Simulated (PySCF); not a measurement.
# ¹⁷O chemical shifts

[PySCF 2.14: coordinates at the GFN2-xTB level; PBE0/pcSseg-1 with gauge-including orbitals; single conformer; no relativistic terms; averaged over atoms made equivalent by symmetry, fast rotation or ring inversion; no solvent]

Shieldings were converted by a linear fit to measured shifts: ¹⁷O: δ = 266.70 − 0.911σ (rms 10.7 ppm, 155 shifts, 12.2 ppm with the 3 outliers that the fit left out vs liquid water, solution or neat liquid). Occasional misses reach two or three times the rms, and more in compound classes unlike the fitted ones.

Question: Give the ¹⁷O shifts of `O=C(O)[Si@H](F)C/C=C\F`, `CCCC[Si@H](Cl)O[SiH3]`, `CN(C)C(=O)C(C)(C)C`, `O=COc1cnoc1`.

Answer: 
| compound | environment | δ (ppm) |
| --- | --- | --- |
| [O:1]=[C:2]([OH:3])[Si@H:4]([F:5])[CH2:6]/[CH:7]=[CH:8]\[F:9] | O1: carbonyl oxygen | 412.8 |
| [O:1]=[C:2]([OH:3])[Si@H:4]([F:5])[CH2:6]/[CH:7]=[CH:8]\[F:9] | O3: acid hydroxyl oxygen | 177.3 |
| CCCC[Si@H](Cl)O[SiH3] | oxygen bonded to 2 Si | 1.3 |
| CN(C)C(=O)C(C)(C)C | amide-type carbonyl oxygen | 341.5 |
| [O:1]=[CH:2][O:3][c:4]1[cH:5][n:6][o:7][cH:8]1 | O1: ester carbonyl oxygen | 378.2 |
| [O:1]=[CH:2][O:3][c:4]1[cH:5][n:6][o:7][cH:8]1 | O7: aromatic ring oxygen | 313.9 |
| [O:1]=[CH:2][O:3][c:4]1[cH:5][n:6][o:7][cH:8]1 | O3: ester alkoxy oxygen | 160.5 |

Question: Order these by ¹⁷O shift, lowest first.
A. CCC(=O)N(C)C(C)C
B. CO[Si@H](CCl)CC[SiH3]
C. CCP1(=N)CCC(=O)CC1

Answer: B (-27.7 ppm, oxygen bonded to C, Si), A (330.4 ppm, amide-type carbonyl oxygen), C (585.6 ppm, ketone oxygen).

In solution the two oxygens of a carboxylic acid give one averaged line by proton exchange, and hydrogen bonding shields acid and N–H amide carbonyl oxygens by tens of ppm; neither is in these numbers.

Timing: 7 timed runs behind this (PBE0/pcSseg-1 NMR shielding; inputs of 11 to 24 atoms) needed 14 s to 1.9 min of wall time each (median 82 s), on one thread of various AMD EPYC and Arm Neoverse processors (where recorded). Some hosts were shared with other jobs, which can slow a run.
